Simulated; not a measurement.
# Nudged elastic band run: C$_{2}$H$_{5}$NSi

Input file:

```yaml
crystal:
  periodic: [false, false, false]
  atoms:
    - { symbol: "N", position_ang: [0.056488, 2.309214, -0.805078] }
    - { symbol: C, position_ang: [0.022324, 1.051567, -0.359142] }
    - { symbol: C, position_ang: [-0.022068, -0.088534, 0.084452] }
    - { symbol: Si, position_ang: [-0.078391, -1.780896, 0.7409] }
    - { symbol: H, position_ang: [0.971957, 2.732606, -0.9129] }
    - { symbol: H, position_ang: [-0.596865, 2.554001, -1.541343] }
    - { symbol: H, position_ang: [1.310449, -2.319966, 0.864038] }
    - { symbol: H, position_ang: [-0.854739, -2.668063, -0.178538] }
    - { symbol: H, position_ang: [-0.720556, -1.836128, 2.090409] }
basis:
  gaussian: { orbitals: def2-SVP }
hamiltonian:
  xc: pbe0
  dispersion: d4
neb:
  order_check: false
  images: 2
  f_tol: 0.05
  max_iterations: 60
  initial_path: idpp
  climbing: true
  final_atoms:
    - { symbol: "N", position_ang: [0.15689661, 2.1854494, -1.08741432] }
    - { symbol: C, position_ang: [0.07340361, 0.99037668, -0.49913924] }
    - { symbol: C, position_ang: [0.0070062, -0.12375295, 0.00346972] }
    - { symbol: Si, position_ang: [-0.08093948, -1.77977804, 0.7429888] }
    - { symbol: H, position_ang: [0.94050039, 2.77311781, -0.82489193] }
    - { symbol: H, position_ang: [-0.71032971, 2.69487182, -1.21700034] }
    - { symbol: H, position_ang: [1.30183931, -2.30810131, 0.94812122] }
    - { symbol: H, position_ang: [-0.82440648, -2.71956087, -0.1510773] }
    - { symbol: H, position_ang: [-0.77537145, -1.75882154, 2.06774139] }
```

Launched with:

```bash
$ dft run input.yaml --threads 1 --pin off --max-ram 2048MiB --backend cpu --events-out ev --progress --plain --runs-dir out
```

Output, in part (warnings, iteration lines, the closing report on the highest movable image, with atoms numbered from 0):

```
NEB end point (image 0): max|allowed force component| = 1.456e-2 eV/Å (the criterion of neb.relax_end_points is 1.000e-2)
NEB end point (image 3): max|allowed force component| = 1.056e-2 eV/Å (the criterion of neb.relax_end_points is 1.000e-2)
NEB iter   1: max|band force component| = 5.231e-1 eV/Å  barrier→ = 0.0158 eV  barrier← = 0.0155 eV  Δτ_max = 0.0183 Å  (104 SCF iters)
NEB iter   2: max|band force component| = 1.207e-1 eV/Å  barrier→ = 0.0115 eV  barrier← = 0.0112 eV  CI = image 2  Δτ_max = 0.0502 Å  (62 SCF iters)
NEB iter   3: max|band force component| = 1.258e-1 eV/Å  barrier→ = 0.0151 eV  barrier← = 0.0147 eV  CI = image 2  Δτ_max = 0.0252 Å  (61 SCF iters)
NEB iter   4: max|band force component| = 5.165e-2 eV/Å  barrier→ = 0.0155 eV  barrier← = 0.0151 eV  CI = image 2  Δτ_max = 0.0086 Å  (62 SCF iters)
NEB iter   5: max|band force component| = 2.104e-2 eV/Å  barrier→ = 0.0154 eV  barrier← = 0.0151 eV  CI = image 2  Δτ_max = 0.0000 Å  (110 SCF iters)
Total energy: -11508.42447941 eV, -422.9267989281 hartree
Atom 0 at     0.127777     2.229150    -0.953749 Å, force    -0.003035    -0.015480    -0.001500 eV/Å
Atom 1 at     0.056517     1.012335    -0.434163 Å, force     0.004147     0.001699     0.021154 eV/Å
Atom 2 at    -0.005543    -0.111979     0.049674 Å, force     0.000560     0.005871    -0.018673 eV/Å
Atom 3 at    -0.087791    -1.780201     0.757750 Å, force    -0.001445     0.001155     0.004317 eV/Å
Atom 4 at     0.972917     2.777742    -0.877548 Å, force    -0.002250     0.004853    -0.003950 eV/Å
Atom 5 at    -0.661873     2.636321    -1.435029 Å, force     0.002408     0.004704    -0.001524 eV/Å
Atom 6 at     1.295219    -2.325013     0.917936 Å, force    -0.001151    -0.000321     0.000180 eV/Å
Atom 7 at    -0.859166    -2.692340    -0.141747 Å, force     0.000443     0.000806     0.000226 eV/Å
Atom 8 at    -0.749458    -1.792215     2.099672 Å, force     0.000323    -0.003287    -0.000230 eV/Å
Dipole moment:     0.037524     0.641592    -0.275245 e Å
```

The forces met the threshold. Another band between the same ends (9 images) ends at a top of the same energy, where a vibrational analysis finds 1 clearly imaginary mode. So few images can step over the top or miss a turn of the path.

Final band (atoms are numbered from 1 in the order of the input):

| image | path coordinate (Å) | energy (eV) | height of N1 over the plane of its neighbours (Å) |
| --- | --- | --- | --- |
| 0 | 0.00 | 0.000 | 0.23 |
| 1 | 0.15 | 0.006 | 0.15 |
| 2 | 0.30 | 0.015 | 0.00 |
| 3 | 0.60 | 0.000 | -0.23 |

The run took 43 s on 1 thread of Intel(R) Xeon(R) Processor @ 2.70GHz (shared host), peak memory 0.17 GiB.
